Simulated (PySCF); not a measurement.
2-methyl-1,3-dioxole (C4H6O2), SMILES C1(C)OC=CO1. Atoms are numbered in the order given.

```xyz
12

C      1.8067     0.5046     0.0000
C      0.6766    -0.4982     0.0000
O     -0.1565    -0.3200     1.1388
C     -1.3034     0.2618     0.6663
C     -1.3034     0.2618    -0.6663
O     -0.1565    -0.3200    -1.1388
H      2.4298     0.3698    -0.8955
H      1.3964     1.5251     0.0000
H      2.4298     0.3698     0.8955
H      1.0528    -1.5363     0.0000
H     -2.0322     0.6060     1.3945
H     -2.0322     0.6060    -1.3945
```

Geometry optimised at PBE0-D3(BJ)/def2-SVP. The values are those of a single conformer.

Computed with CAM-B3LYP/def2-TZVP run with PySCF.

ESP charges are fitted to the potential on shells at 1.4 to 2.0 van der Waals radii. Atomic charges (e):

```tsv
atom	ESP fit	Mulliken	meta-Löwdin	Löwdin	IAO
C1	-0.63	(withheld)	-0.35	-0.29	-0.44
C2	0.49	0.28	0.32	-0.37	0.30
O3	-0.27	(withheld)	-0.37	0.23	-0.38
C4	-0.16	-0.05	0.00	-0.30	-0.02
C5	-0.16	-0.05	0.00	-0.30	-0.02
O6	-0.27	(withheld)	-0.37	0.23	-0.38
H7	0.17	(withheld)	0.12	0.13	0.15
H8	0.21	(withheld)	0.12	0.13	0.15
H9	0.17	(withheld)	0.12	0.13	0.15
H10	0.05	0.10	0.11	0.13	0.14
H11	0.20	0.15	0.14	0.14	0.17
H12	0.20	0.15	0.14	0.14	0.17
```

Q: Some entries are withheld; supply them. (The exact figures need the calculation; the answer reports its results.)

A: 
- C1, Mulliken: -0.36
- O3, Mulliken: -0.29
- O6, Mulliken: -0.29
- H7, Mulliken: 0.12
- H8, Mulliken: 0.13
- H9, Mulliken: 0.12

Computed Mayer and Wiberg (Löwdin basis) orders of the bonds:
```csv
bond,Mayer,Wiberg
C1–C2,0.97,1.28
C2–O3,0.97,1.38
O3–C4,1.03,1.52
C4–C5,1.87,2.04
C2–O6,0.97,1.38
C5–O6,1.03,1.52
C1–H7,0.97,0.90
C1–H8,0.96,0.89
C1–H9,0.97,0.90
C2–H10,0.97,0.85
C4–H11,0.96,0.87
C5–H12,0.96,0.87
```
